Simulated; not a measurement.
Two structures of CH3BBrClO, closed shell, reached by relaxing down either side of one saddle point (PBE0-D4/def2-TZVP). Energies are electronic, without zero-point energy. Program: an electronic-structure code. Basis: def2-TZVPP and def2-QZVPP. Cores are frozen in the correlated methods. Filled d shells of the heavier atoms are correlated. The def2 sets are not built for correlating such inner shells, so the correlated values are less sure here. Extrapolation: Hartree–Fock as exp(−7.88 √X), correlation as X^−2.97. First:

B1  (0.020, -1.148, 0.539)
Br2  (0.743, -2.918, 0.653)
O3  (0.521, -0.327, -0.380)
C4  (0.075, 1.009, -0.570)
H5  (0.228, 1.597, 0.337)
Cl6  (-1.267, -0.668, 1.638)
H7  (-0.984, 1.027, -0.833)
H8  (0.664, 1.427, -1.384)
(Å)

Second:

```
8
angstrom
B -1.0990 -0.3368 -0.0324
Br 2.5420 -0.6412 1.5918
O -1.5918 0.4101 -1.0060
C -0.1273 0.6122 -0.6995
H 1.3097 -0.4123 0.9077
Cl -1.6272 -1.5399 1.0646
H 0.0802 1.6028 -0.3057
H 0.5135 0.3051 -1.5207
```

Q: Which bonds change from the first to the second?

A: CH₃BBrClO ([CH3][O][B]([Cl])[Br]) → CH₂BClO ([Cl][B]1[CH2][O]1) + HBr; bonds formed: B1–C4, Br2–H5; bonds broken: B1–Br2, C4–H5.

Q: Give the saddle point's structure and its height above each. (Judge from chemistry; the value comes from the calculation.)

A: By the calculation: 78.14 kcal/mol above the first and 20.32 kcal/mol above the second (CCSD(T) at an estimated basis limit (MP2 extrapolated from triple and quadruple zeta, plus CCSD(T) − MP2 in triple zeta)).
```
8
angstrom
B -0.5122 -0.5492 0.1994
Br 1.6927 -1.3590 0.8956
O -0.6251 -0.4285 -1.1360
C -0.0502 0.7732 -0.5475
H 0.8950 0.0101 0.5896
Cl -1.5996 -1.0713 1.4432
H -0.7358 1.6164 -0.5004
H 0.9352 1.0083 -0.9440
```

The T1 diagnostic stays at or below 0.012.

Labels in which every atom is bracketed show which atoms are joined, not bond orders.

For scale, one of the runs: CCSD(T)/def2-TZVPP, 225 basis functions, launched by `dft run in.yaml --threads 8 --pin off --events-out ev --progress --plain --max-ram 19148MiB`. The run took 21 s on 8 CPU threads of an Intel Xeon 6975P-C (shared host), with 4 GiB of host memory at its peak.
